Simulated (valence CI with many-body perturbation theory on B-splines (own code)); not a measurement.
# No⁸⁸⁺: electric-dipole lines

Level of theory: configuration interaction combined with many-body perturbation theory (CI+MBPT): four valence electrons over a frozen Dirac-Fock core [Ne], radial functions for each j: 11 s, 11 p, 9 d, 7 f, 5 g, 2 h, 1 i, with the one-electron correlation potential Σ1 (screened to all orders), the two-electron term Σ2, the three-electron term Σ3, Breit, model QED; selected single and double excitations, second order for the rest (own B-spline code, finite nucleus).

No measured spectrum was set against this ion. As an estimate, large intervals hold to a few tenths of a per cent, small ones and those within an open d or f shell to about a per cent.

Lines 51 to 100 of 275 in falling wavelength, among levels below 348.94 Ry, chosen from the strongest by gf and those to the six lowest levels. Wavelengths and rates use the calculated energies. Electric multipoles are in the length gauge, E1 and E2 with the static RPA response of the core. Weak lines are less certain than strong ones. Lines between different terms over intervals too small for the method are left out, as are lines whose strength nearly cancels. The highest levels of a list are the least certain.

Levels are named by their leading jj configuration (3d3/2^4 stands for four electrons in 3d with j = 3/2), which in mixed levels can hold well under half, so a name can repeat and another be missing. Letters in brackets count levels of one name in rising energy.

```tsv
λ vac (Å)	Upper	Lower	A (s⁻¹)	log gf	Branch %
38.33	(3s 3p1/2 3p3/2 3d5/2) J=3 [c]	(3s^2 3p3/2 3d5/2) J=4	7.25e+10	-0.95	0.2
38.15	(3s 3p1/2^2 3p3/2) J=1	(3s^2 3p1/2 3p3/2) J=1	3.83e+10	-1.60	0.5
37.95	(3s 3p1/2 3p3/2 3d5/2) J=4 [c]	(3s^2 3p3/2 3d5/2) J=4	3.93e+10	-1.12	0.2
37.57	(3s 3p1/2 3p3/2 3d3/2) J=2 [e]	(3s^2 3p3/2 3d3/2) J=3	6.10e+10	-1.19	0.1
37.55	(3s 3p1/2 3p3/2 3d3/2) J=4	(3s 3p1/2 3p3/2^2) J=3	1.55e+10	-1.53	8.9
37.45	(3s 3p1/2 3d3/2^2) J=3	(3s 3p1/2 3p3/2 3d3/2) J=4	1.02e+11	-0.82	8.0
37.45	(3s^2 3p1/2 3d3/2) J=2	(3s^2 3p1/2 3p3/2) J=1	2.22e+07	-4.63	0.1
37.40	(3p1/2^2 3p3/2 3d3/2) J=2	(3s 3p1/2 3p3/2 3d3/2) J=2 [b]	4.28e+10	-1.35	0.2
37.36	(3s 3p1/2 3p3/2 3d3/2) J=2 [b]	(3s 3p1/2 3p3/2^2) J=3	1.48e+11	-0.81	1.0
36.62	(3p1/2^2 3p3/2 3d3/2) J=1	(3s 3p1/2 3p3/2 3d3/2) J=2 [b]	1.58e+11	-1.02	1.3
36.60	(3s 3p1/2^2 3d3/2) J=1	(3s 3p1/2^2 3p3/2) J=2	1.70e+10	-1.99	12.6
35.34	(3s 3p1/2^2 3d3/2) J=2	(3s 3p1/2^2 3p3/2) J=2	1.57e+10	-1.83	11.3
34.63	(3p1/2^2 3p3/2 3d3/2) J=3	(3s 3p1/2 3p3/2 3d3/2) J=4	7.17e+10	-1.04	0.1
34.47	(3p1/2^2 3p3/2 3d3/2) J=2	(3s 3p1/2 3p3/2 3d3/2) J=3 [a]	6.77e+10	-1.22	0.3
31.00	(3s^2 3p1/2 3d3/2) J=1	(3s^2 3p1/2 3p3/2) J=2	2.72e+10	-1.93	0.0
30.08	(3s^2 3p1/2 3d3/2) J=1	(3s^2 3p1/2 3p3/2) J=1	1.97e+09	-3.10	0.0
20.22	(3s 3p1/2 3p3/2 3d5/2) J=2 [b]	(3s^2 3p3/2 3d3/2) J=2	1.32e+11	-1.39	1.3
19.93	(3s 3p1/2^2 3d5/2) J=2	(3s^2 3p1/2 3d3/2) J=1	2.38e+11	-1.15	14.1
19.69	(3s 3p1/2 3p3/2 3d5/2) J=4 [b]	(3s^2 3p3/2 3d3/2) J=3	1.10e+11	-1.24	2.4
19.13	(3s 3p1/2 3p3/2 3d5/2) J=3 [d]	(3s^2 3p3/2 3d3/2) J=2	8.81e+10	-1.47	0.2
18.95	(3s 3p1/2 3p3/2 3d5/2) J=1 [a]	(3s 3p1/2 3p3/2^2) J=1 [b]	2.26e+11	-1.44	7.7
18.30	(3s 3p1/2 3p3/2 3d5/2) J=1 [b]	(3s 3p1/2 3p3/2^2) J=1 [b]	2.00e+11	-1.52	1.5
18.21	(3s 3p1/2^2 3d5/2) J=3	(3s^2 3p1/2 3d3/2) J=2	3.21e+10	-1.95	2.0
17.92	(3s 3p1/2 3p3/2 3d5/2) J=2 [b]	(3s 3p1/2 3p3/2^2) J=2 [b]	4.75e+11	-0.94	4.6
17.77	(3s 3p1/2 3p3/2 3d5/2) J=1 [c]	(3s 3p1/2 3p3/2^2) J=1 [b]	5.62e+11	-1.10	10.3
17.72	(3s 3p1/2 3p3/2 3d5/2) J=3 [c]	(3s 3p1/2 3p3/2^2) J=2 [b]	3.25e+11	-0.97	1.1
17.72	(3s^2 3d3/2 3d5/2) J=3	(3s^2 3p3/2 3d3/2) J=2	1.59e+12	-0.28	1.7
17.71	(3s^2 3p3/2 3d5/2) J=2	(3s^2 3p3/2^2) J=2	1.14e+12	-0.57	82.5
17.68	(3s 3p1/2 3p3/2 3d5/2) J=0	(3s 3p1/2 3p3/2^2) J=1 [b]	1.77e+12	-1.08	29.6
17.67	(3s 3p1/2 3p3/2 3d5/2) J=1 [a]	(3s 3p1/2 3p3/2^2) J=0	4.72e+11	-1.18	16.1
17.63	(3s 3p1/2^2 3d5/2) J=2	(3s^2 3p1/2 3d3/2) J=2	1.46e+09	-3.47	0.1
17.58	(3s^2 3p1/2 3d5/2) J=2	(3s^2 3p1/2 3p3/2) J=2	2.23e+11	-1.29	11.7
17.52	(3s 3p1/2 3p3/2 3d5/2) J=3 [b]	(3s 3p1/2 3p3/2^2) J=3	1.19e+12	-0.42	17.7
17.49	(3s 3p1/2 3p3/2 3d5/2) J=2 [a]	(3s 3p1/2 3p3/2^2) J=2 [a]	1.11e+12	-0.59	15.8
17.48	(3s 3p1/2^2 3d5/2) J=2	(3s 3p1/2^2 3p3/2) J=1	1.06e+12	-0.61	62.8
17.48	(3s^2 3p1/2 3d5/2) J=3	(3s^2 3p1/2 3p3/2) J=2	1.54e+12	-0.31	100.0
17.40	(3s^2 3d3/2 3d5/2) J=2	(3s^2 3p3/2 3d3/2) J=2	6.80e+11	-0.81	0.7
17.35	(3s 3p1/2 3p3/2 3d5/2) J=2 [d]	(3s 3p1/2 3p3/2^2) J=1 [b]	1.97e+12	-0.35	3.2
17.35	(3s 3p1/2 3p3/2 3d5/2) J=4 [b]	(3s 3p1/2 3p3/2^2) J=3	9.92e+11	-0.40	21.9
17.34	(3s^2 3p3/2 3d5/2) J=1	(3s^2 3p3/2^2) J=0	1.79e+12	-0.62	75.4
17.32	(3s^2 3d3/2 3d5/2) J=2	(3s^2 3p3/2 3d3/2) J=1	1.24e+12	-0.56	1.3
17.28	(3s^2 3p1/2 3d5/2) J=2	(3s^2 3p1/2 3p3/2) J=1	1.68e+12	-0.43	88.3
17.25	(3s 3p1/2^2 3d5/2) J=3	(3s 3p1/2^2 3p3/2) J=2	1.45e+12	-0.34	91.1
17.24	(3s 3p1/2 3p3/2 3d5/2) J=2 [c]	(3s 3p1/2 3p3/2^2) J=1 [a]	1.69e+12	-0.42	19.8
17.21	(3s 3p1/2 3p3/2 3d5/2) J=2 [b]	(3s 3p1/2 3p3/2^2) J=3	3.64e+11	-1.09	3.5
17.18	(3s 3p1/2 3p3/2 3d5/2) J=1 [c]	(3s 3p1/2 3p3/2^2) J=1 [a]	1.15e+12	-0.82	20.9
17.18	(3s^2 3d3/2 3d5/2) J=3	(3s^2 3p3/2 3d3/2) J=3	2.05e+11	-1.20	0.2
17.17	(3s^2 3d3/2 3d5/2) J=1	(3s^2 3p3/2 3d3/2) J=1	8.47e+11	-0.95	0.9
17.16	(3s 3p1/2 3p3/2 3d5/2) J=3 [a]	(3s 3p1/2 3p3/2^2) J=2 [a]	2.25e+12	-0.16	83.3
17.16	(3s^2 3d3/2 3d5/2) J=1	(3s^2 3p3/2 3d3/2) J=0	9.18e+11	-0.92	1.0
```

Timing: the calculation behind this took 3.2 min of wall time on one thread of Intel Xeon Platinum 8488C (Sapphire Rapids). The host was shared, so the time is rough.
